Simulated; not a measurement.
Values are calculated unless marked as measured or tabulated.
All-electron atom: Es I in [Rn] 5f11 6d2 (not the ground configuration).

Code: a radial shooting solver on a logarithmic mesh with Libxc functionals. Model: Dirac Kohn-Sham, BLYP, spin-unpolarised, spherical densities, point nucleus; open shells are shared between the two j in proportion to 2j + 1.

Energy parts (Ry):
part                        energy
total                  -68016.5228
kinetic                 87545.8898
electron-nucleus      -179545.4443
Hartree                 25087.2266
exchange-correlation    -1104.1949

Orbitals (lengths in bohr, moments of r in powers of bohr):
orbital     occ.  eigenvalue (Ry)   <1/r>
1s1/2          2        -10215.05   142.0
2s1/2          2        -1962.801   36.48
2p1/2          2        -1895.933   36.29
2p3/2          4        -1487.353   24.82
3s1/2          2        -506.6395   13.12
3p1/2          2        -476.4535   12.99
3p3/2          4        -380.4898   9.940
3d3/2          4        -334.5356   9.845
3d5/2          6        -315.9901   9.284
4s1/2          2        -134.3247   5.621
4p1/2          2        -120.4781   5.498
4p3/2          4        -94.54585   4.455
4d3/2          4        -73.10198   4.282
4d5/2          6        -68.48222   4.084
4f5/2          6        -40.22284   3.843
4f7/2          8        -38.94808   3.769
5s1/2          2        -30.67860   2.545
5p1/2          2        -25.02400   2.428
5p3/2          4        -18.36095   2.029
5d3/2          4        -10.19311   1.810
5d5/2          6         -9.20704   1.730
5f5/2    4.71429         -0.38233   1.188
5f7/2    6.28571         -0.25176   1.143
6s1/2          2         -4.23385   1.055
6p1/2          2         -2.57445  0.9290
6p3/2          4         -1.56865  0.7475
6d3/2        0.8         -0.08082  0.3576
6d5/2        1.2         -0.05511  0.3071

The highest occupied level is 6d5/2 at -0.750 eV. Summed over all electrons, <r^2> = 105.1 bohr^2, which gives a Langevin (diamagnetic) susceptibility term of -83.2 x 10^-6 cm^3/mol.

Time and hardware: the run behind this needed 0.37 s (wall time) on one thread (processor not recorded).
